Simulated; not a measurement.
A set of 12 reactions (group exchange), with CCSD(T)/CBS values in kJ/mol:

| reaction | ΔE |
| --- | --- |
| `BOCCC` + CH₃OH → `CCCO` + `BOC` | 1.5 |
| `O=CC(O)[SiH2]O` + `C=[CH][AlH2]` → `C=[C]([AlH2])[SiH2]O` + `O=CCO` | -13.1 |
| `C=COC(=C)N` + `F[SiH2]N[SiH2]Cl` → `C=C[SiH](F)N[SiH2]Cl` + `C=C(N)O` | -81.0 |
| `OC(S)(S)[SeH]` + `C[SiH](O)S` → `C[SiH](S)[SeH]` + `OC(O)(S)S` | 37.5 |
| `CC(S)N[SiH3]` + `OC[SiH2]Cl` → `OC([SiH3])[SiH2]Cl` + `CC(N)S` | 61.2 |
| `N[SiH2][SiH](F)Br` + `F[SiH3]` → `F[SiH2][SiH](F)Br` + `N[SiH3]` | 12.5 |
| `C[Se][Ge]([CH3])([F])[Cl]` + `C=N` → `C[Se]C=N` + `[CH3][GeH]([F])[Cl]` | 84.4 |
| `[Cl][Al]([Cl])[SeH]` + `C[O][GeH]([F])[F]` → `C[O][Ge]([F])([F])[SeH]` + `[Cl][AlH][Cl]` | 65.2 |
| `O=CCOCF` + `C#CF` → `O=CC#CF` + `COCF` | 1.1 |
| `CC(=N)C(C)=O` + `C[CH]1[CH2][AlH]1` → `C[CH]1[CH2][Al]1[CH3]` + `CC(=N)C=O` | -6.7 |
| `[Cl][SnH2][GeH3]` + `CC1C=N1` → `[GeH3][CH]1C=N1` + `[CH3][SnH2][Cl]` | 46.7 |
| `OB(F)[SiH2]S` + `O[SiH3]` → `O[SiH2]B(O)F` + `[SiH3]S` | 6.1 |

Isolated molecules relaxed with PBE0-D4/def2-TZVP; ΔE leaves out vibrations. CBS: MP2 limit from def2 TZ/QZ plus the TZ coupled-cluster correction, frozen cores. This one scheme is used for every species. DFT in def2-TZVPP. B3LYP here is the variant with VWN-RPA as its local correlation; programs differ in this. def2 core potentials past Kr. For Br, Ge, Se, Sn outer-core shells are correlated without core-valence functions, which leaves a few kJ/mol of doubt a bond. Scalar relativity is left out up to krypton. Each species was taken in one conformer, which may not be the lowest.

(1) Give the mean, mean absolute and largest difference (level minus CCSD(T)/CBS, kJ/mol) for: PBE-D4, r2SCAN-D4, PBE0-D4, B3LYP-D4, ωB97X-V, ωB97M-V, B2PLYP, PBE, HF/def2-TZVPP, MP2/def2-TZVPP, HF/def2-QZVPP, HF/CBS(def2), MP2/CBS(def2), CCSD/CBS(def2). (An estimate is asked.)

The largest T1 diagnostic in the set is 0.015, for `O=CC#CF` (customary mark 0.02).

CCSD(T)/CBS is a level of theory with its own doubt, and the functionals carry their triple-zeta basis error, so these figures describe this set and don't rank the functionals.

Results:

(1) The calculation gave: 
| level | mean | mean absolute | largest |
| --- | --- | --- | --- |
| PBE-D4 | -2.3 | 6.4 | -14.2 |
| r2SCAN-D4 | -1.3 | 4.5 | -10.6 |
| PBE0-D4 | -1.4 | 4.3 | -13.6 |
| B3LYP-D4 | 0.0 | 3.7 | -8.7 |
| ωB97X-V | -0.7 | 3.4 | -10.4 |
| ωB97M-V | -0.6 | 2.3 | -6.8 |
| B2PLYP | -0.9 | 3.7 | -8.8 |
| PBE | -3.2 | 8.2 | -16.8 |
| HF/def2-TZVPP | 0.7 | 5.7 | -14.6 |
| MP2/def2-TZVPP | -0.5 | 2.5 | 6.5 |
| HF/def2-QZVPP | 0.8 | 5.8 | -13.0 |
| HF/CBS(def2) | 0.8 | 5.8 | -12.8 |
| MP2/CBS(def2) | 0.3 | 2.7 | 8.5 |
| CCSD/CBS(def2) | 0.2 | 1.1 | 2.6 |

Wall-clock times of runs on species here (4 to 14 atoms): PBE-D4/def2-TZVPP single point (48 runs), 0.65 to 14 s each on 2 to 4 threads, plus one NVIDIA H100 GPU for 3 of the runs; wB97X-V/def2-TZVPP single point (48 runs), 1.8 to 38 s each on 2 to 4 threads, plus one NVIDIA H100 GPU for 3 of the runs; CCSD(T)/def2-QZVPP single point (6 runs), 13 to 87 s each on 2 to 4 threads, plus one NVIDIA H100 GPU for one of the runs; PBE0-D4/def2-TZVP vibrational analysis (36 runs), 7.5 s to 8.5 min each on 2 to 4 threads. They ran on various AMD EPYC, Arm Neoverse and Intel Xeon processors (where recorded). Some hosts and some GPUs were shared with other jobs. The program was a development build.
